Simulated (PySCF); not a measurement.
Lowest singlet excitation (eV) of eight silicon and germanium compounds: TDDFT-PBE beside TDDFT-LC-ωPBE, computed with PySCF for isolated molecules in the bases named; differences from unrounded values. The eight are the first of their class met in an unordered collection, after screening for sound electronic states; none was chosen by its value. Each molecule has one DFT geometry for both levels.

```
molecule                                                    basis  TDDFT-LC-ωPBE  TDDFT-PBE  difference
------------------------------------------------------  ---------  -------------  ---------  ----------
Si(F)(Br)(NH2)2 (BrFH4N2Si), SMILES N[Si](N)(F)Br       def2-SVPD           7.61       5.95       -1.66
Cl₂GeH₄Si, SMILES Cl[SiH]([GeH3])Cl                     def2-SVPD           6.97       5.89       -1.08
C₂H₄N₂OSi, SMILES C1C=N[SiH](O)N=1                      def2-SVPD           3.76       3.01       -0.75
CH7NOSi2, SMILES C1N[SiH2]O[SiH2]1                      def2-SVPD           6.51       4.83       -1.69
Ge(H)(Me)2(OH) (C₂H₈GeO), SMILES [OH][GeH]([CH3])[CH3]  def2-SVPD           7.45       6.08       -1.37
CH8N2OSi, SMILES C[Si](N)(N)O                           def2-SVPD           7.16       5.42       -1.74
C2H8O2Si, SMILES C[Si@H](O)CO                           def2-SVPD           7.20       5.19       -2.01
C4H5NSi, SMILES C#C[SiH](N)C#C                          def2-SVPD           5.93       4.88       -1.04
```

TDDFT-PBE lies below TDDFT-LC-ωPBE in 8 and above it in 0 of the eight; the mean signed difference is -1.42 and the largest -2.01 eV.
